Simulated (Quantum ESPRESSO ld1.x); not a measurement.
All-electron atom: Np+ in [Rn] 5f4 6d1 7s1. All-electron calculation, Dirac Kohn-Sham, PBE, spin-unpolarised, spherical densities, point nucleus; open shells fill j = l - 1/2 first. Program: ld1.x of Quantum ESPRESSO 7.5.

Spin-orbit splittings of the eigenvalues, e(l+1/2) - e(l-1/2), with zeta = 2 splitting/(2l+1) and mean radii in bohr:

| shell | occ. | splitting (eV) | zeta (eV) | <r> j=l-1/2 | <r> j=l+1/2 |
|---|---|---|---|---|---|
| 2p | 6 | 4042 | 2695 | 0.04493 | 0.05531 |
| 3p | 6 | 934.1 | 622.7 | 0.1359 | 0.1546 |
| 3d | 10 | 188.2 | 75.29 | 0.1332 | 0.1387 |
| 4p | 6 | 244.9 | 163.2 | 0.3126 | 0.3493 |
| 4d | 10 | 44.85 | 17.94 | 0.3456 | 0.3566 |
| 4f | 14 | 11.80 | 3.370 | 0.3448 | 0.3502 |
| 5p | 6 | 58.67 | 39.12 | 0.6791 | 0.7583 |
| 5d | 10 | 8.720 | 3.488 | 0.8470 | 0.8750 |
| 5f | 4 | 0.9582 | 0.2738 | 1.390 | 1.436 |
| 6p | 6 | ? | ? | 1.611 | 1.852 |
| 6d | 1 | 0.6069 | 0.2428 | 2.854 | 3.004 |

Estimate the 6p splitting.

Answer. 9.546 eV (zeta = 6.364 eV).

Timing: the run behind this took 2.3 s of wall time on one thread (processor not recorded).
